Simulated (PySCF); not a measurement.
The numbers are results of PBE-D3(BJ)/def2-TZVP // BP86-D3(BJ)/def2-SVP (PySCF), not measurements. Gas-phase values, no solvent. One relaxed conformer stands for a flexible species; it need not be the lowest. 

Reference species: [Zn(OCH3)(CH3)] (neutral, multiplicity 1).

The charge on the central atom (Mulliken) comes out as 0.36 e and the LUMO is -1.13 eV. The HOMO comes out as -5.63 eV.

After one change: the charge on the central atom (Mulliken) goes up by 0.27 e; the LUMO decreases by 1.31 eV; the HOMO drops by 0.69 eV.

### Question
What was changed between the two runs? The new species is one of these.
(A) [Zn(OCH3)2]
(B) [Zn(OCH3)(F)]
(C) [Zn(OCH3)(NH2)]
(D) [Zn(OCH3)(OH)]

### Answer
B, [Zn(OCH3)(F)]
